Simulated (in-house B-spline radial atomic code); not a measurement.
Spin-orbit splittings of orbital energies (j = l + 1/2 less j = l - 1/2) and ratios of mean radii (lower j over upper j) along the 46-electron series, configuration [Kr] 4d10. Computed with a radial B-spline atomic code at the basis-set limit: Dirac-Hartree-Fock, average of the configuration, finite nuclei.

| ion | Z | splitting of 4p (eV) | radius ratio of 4p | splitting of 4d (eV) | radius ratio of 4d | splitting of 3d (eV) | radius ratio of 3d |
| --- | --- | --- | --- | --- | --- | --- | --- |
| Hf26+ | 72 | 71.012 | 0.95017 | 14.325 | 0.98459 | 56.152 | 0.97749 |
| Ta27+ | 73 | 76.77 | 0.94884 | 15.524 | 0.98423 | 60.068 | 0.97685 |
| W28+ | 74 | 82.892 | 0.94748 | 16.795 | 0.98386 | 64.188 | 0.9762 |
| Re29+ | 75 | 89.395 | 0.94608 | 18.141 | 0.98348 | 68.52 | 0.97555 |
| Os30+ | 76 | 96.299 | 0.94465 | 19.564 | 0.98309 | 73.072 | 0.97488 |
| Ir31+ | 77 | 103.62 | 0.94318 | 21.069 | 0.9827 | 77.852 | 0.9742 |
| Pt32+ | 78 | 111.39 | 0.94168 | 22.657 | 0.98229 | 82.866 | 0.97351 |
| Au33+ | 79 | 119.61 | 0.94014 | 24.332 | 0.98188 | 88.124 | 0.97281 |
| Hg34+ | 80 | 128.33 | 0.93856 | 26.098 | 0.98146 | 93.633 | 0.9721 |
| Tl35+ | 81 | 137.55 | 0.93694 | 27.957 | 0.98103 | 99.401 | 0.97138 |
| Pb36+ | 82 | 147.3 | 0.93529 | 29.913 | 0.9806 | 105.44 | 0.97064 |
| Bi37+ | 83 | 157.61 | 0.9336 | 31.969 | 0.98015 | 111.75 | 0.9699 |
| Po38+ | 84 | 168.51 | 0.93186 | 34.129 | 0.9797 | 118.35 | 0.96915 |
| At39+ | 85 | 180.03 | 0.93009 | 36.396 | 0.97924 | 125.24 | 0.96838 |
| Rn40+ | 86 | 192.18 | 0.92827 | 38.775 | 0.97878 | 132.43 | 0.96761 |
| Fr41+ | 87 | 205.02 | 0.92641 | 41.267 | 0.9783 | 139.94 | 0.96682 |
| Ra42+ | 88 | 218.56 | 0.92451 | 43.879 | 0.97782 | 147.77 | 0.96603 |

Task: With what power of Z does the column «splitting of 3d (eV)» change over this range?

Result: A fit of the logarithm of its size against log Z from Z = 72 to 88 has slope 4.82. An unscreened hydrogenic electron would give 4 at low Z; screening and relativity both raise the apparent power.

Cost: 17 timed runs behind this took 0.47 to 1.1 s of wall time each (median 0.69 s), on one thread (processor not recorded).
